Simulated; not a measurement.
Results of a calculation; reference values are marked as such.
Neutral hassium, configuration [Rn] 5f14 6d6 7s2. Level of theory: scalar-relativistic Kohn-Sham, r2SCAN, spin-unpolarised, spherical densities, finite nucleus; meta-GGA in the generalised Kohn-Sham scheme; Fermi nuclear charge, rms radius 5.97 fm (estimated from 0.836 A^(1/3) + 0.57 fm) (a radial shooting solver on a logarithmic mesh with Libxc functionals).

X-ray form factor f0, the Fourier transform of the density (f0(0) = 108):

| sin(theta)/lambda (1/angstrom) | f0 (electrons) |
|---|---|
| 0.05 | 106.533 |
| 0.1 | 102.724 |
| 0.15 | 97.752 |
| 0.2 | 92.520 |
| 0.25 | 87.435 |
| 0.3 | 82.617 |
| 0.4 | 73.854 |
| 0.5 | 66.280 |
| 0.6 | 59.852 |
| 0.8 | 49.865 |
| 1 | 42.667 |
| 1.25 | 36.143 |
| 1.5 | 31.159 |
| 2 | 23.319 |

The calculation behind this took 0.13 s of wall time on one thread (processor not recorded).
